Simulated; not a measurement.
Starting geometry of a relaxation: CH6AlN (intended: SMILES [CH3][AlH][NH2]), flat 2D drawing with 0.05 A of noise.

```xyz
9

C      1.5755    -0.2723    -0.0502
Al    -0.2210     0.7038    -0.0267
N     -1.8963    -0.2648    -0.0783
H      0.8975    -1.2470    -0.0042
H      1.9987     0.7205     0.0185
H      2.4471    -0.6987    -0.0136
H     -0.1840     2.2094    -0.0375
H     -2.7745     0.1958     0.1269
H     -1.8430    -1.3468     0.0653
```
Charge 0, spin multiplicity 1.

Q: What does the optimisation end at, by PBE/def2-TZVP, restricted?

A: After 21 energy evaluations the energy has fallen by 89.3 kcal/mol and the intended bonds are there. The end point (Cs): minimum.

Final geometry:
Bond lengths (Å): C1–Al2 1.961, C1–H4 1.100, C1–H5 1.102, C1–H6 1.102, Al2–N3 1.784, Al2–H7 1.597, N3–H8 1.016, N3–H9 1.016; angles (°): Al2–C1–H4 112.8, Al2–C1–H5 111.0, Al2–C1–H6 111.0, H4–C1–H5 107.7, H4–C1–H6 107.7, H5–C1–H6 106.4, C1–Al2–N3 120.1, C1–Al2–H7 124.0, N3–Al2–H7 115.9, Al2–N3–H8 124.4, Al2–N3–H9 125.6, H8–N3–H9 110.0.

Bonds are judged by distance (1.2 times the sum of covalent radii, 1.32 for bridging hydrogen, 1.5 where pieces are held stiffly; atoms across a flat four-ring of two O, N, S or halogen bridges, and doubly bridged s-block atoms, are not joined).
